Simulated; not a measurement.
Species: technetium atom, Tc (charge 0, sextet).

Property: ionisation energy (to the septet state of charge +1; each state is the SCF solution reached for its spin), in eV. Frozen core in correlated methods unless marked; unrestricted references for open shells; no spin-orbit coupling. Frozen are the shells of the preceding noble gas and the d and f shells that filled before the atom's block. Past Kr the def2 sets carry scalar-relativistic core potentials. CBS marks a two-point X^-3 extrapolation of the correlation energy; Hartree-Fock from the larger set. [CCSD(T)-MP2]/basis is that difference in the basis named.

```csv
level,program,ionisation energy (eV)
HF/def2-TZVPPD,unnamed code,5.54
SVWN5/def2-TZVPD,unnamed code,7.40
PBE/def2-TZVPD,unnamed code,7.06
r2SCAN/def2-TZVPD,unnamed code,6.69
CAM-B3LYP/def2-TZVPD,unnamed code,7.22
MP2/def2-SVPD,unnamed code,___
SCS-MP2/def2-TZVPPD,unnamed code,___
"CCSD/CBS(def2-TZVPPD,def2-QZVPPD)",unnamed code,6.88
"RI-MP2/CBS(def2-TZVPPD,def2-QZVPPD)+[CCSD(T)-MP2]/def2-QZVPPD",unnamed code,___
"CCSD(T)/CBS(def2-TZVPPD,def2-QZVPPD)",unnamed code,7.00
```

Task: What belongs in the gaps?

Result: 
- MP2/def2-SVPD, ionisation energy (eV): 6.47
- SCS-MP2/def2-TZVPPD, ionisation energy (eV): 6.91
- RI-MP2/CBS(def2-TZVPPD,def2-QZVPPD)+[CCSD(T)-MP2]/def2-QZVPPD, ionisation energy (eV): 7.02

The program is an electronic-structure code.
